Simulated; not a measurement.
Isoelectronic series with 76 electrons, each ion in its NIST ground configuration. Calculated with a radial shooting solver on a logarithmic mesh with Libxc functionals: scalar-relativistic Kohn-Sham, PBE, spin-polarised, spherical densities, finite nucleus; open shells are filled with parallel spins first (spin-orbit coupling, left out, can overturn this in heavy ions); Fermi nuclear charge, rms radius of each element as measured or else 0.836 A^(1/3) + 0.57 fm. Total energies (hartree) and orbital eigenvalues (eV):

| ion | configuration | E (hartree) | 5d down | 5d up |
|---|---|---|---|---|
| Os | [Xe] 4f14 5d6 6s2 | -17250.8138 | -4.7921 | -7.2243 |
| Tl5+ | [Xe] 4f14 5d8 | -20234.2838 | -74.6050 | -76.2568 |
| Rn10+ | [Xe] 4f14 5d8 | -23520.0920 | -187.6247 | -189.6689 |
| Pa15+ | [Xe] 4f14 5d8 | -27124.8888 | -333.5610 | -335.9547 |
| Cm20+ | [Xe] 4f14 5d8 | -31068.4744 | -510.2830 | -513.0085 |
| Md25+ | [Xe] 4f14 5d8 | -35377.2835 | -716.9177 | -719.9669 |

Estimate the row of Sg30+ ([Xe] 4f14 5d8).

Answer. E (hartree) -40083.7359; 5d down -953.0722; 5d up -956.4421.

Run times: 7 timed runs behind this needed 0.35 to 0.4 s of wall time each (median 0.35 s), on one thread (processor not recorded).
